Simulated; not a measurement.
Results of a calculation; reference values are marked as such.
Kinetic energies: the exact non-interacting value of the Kohn-Sham orbitals and orbital-free approximations, as 100 (|E| - |E exact|)/|E exact|, negative where the magnitude is too small. Species: Re63+ [Ne] 3s2; B4+ 1s1; Fr [Rn] 7s1; Mc [Rn] 5f14 6d10 7s2 7p3; Ru3+ [Kr] 4d5. Code: a radial shooting solver on a logarithmic mesh with Libxc functionals. Model: non-relativistic Kohn-Sham, r2SCAN, spin-polarised, spherical densities, point nucleus; meta-GGA in the generalised Kohn-Sham scheme. Every spin shell is full or empty, so the densities are truly spherical. Functionals are evaluated on that one density, not self-consistently.

functional	Re63+	B4+	Fr	Mc	Ru3+
exact (hartree)	11103.6	12.5002	22475.5	43583.2	4439.89
Thomas-Fermi	-6.47	-8.29	-4.47	-4.10	-5.48
von Weizsacker	-46.89	0.00	-65.58	-68.67	-56.57
TF + vW	+46.65	+91.71	+29.95	+27.23	+37.94
LC94	+0.14	+2.31	+0.05	+0.04	+0.10
APBEK	+0.23	+2.16	+0.07	+0.05	+0.16
Thakkar	-0.24	+2.51	-0.78	-0.87	-0.50
Pearson	-1.30	-2.26	-0.79	-0.73	-0.94
LKT	+26.10	+62.70	+15.44	+13.90	+20.24
PG1	+20.99	+55.39	+12.03	+10.80	+15.95
DePristo-Kress	+0.03	+3.01	-0.18	-0.20	-0.05

Timing: 5 timed runs behind this took 0.09 to 0.5 s of wall time each (median 0.26 s), on one thread (processor not recorded).
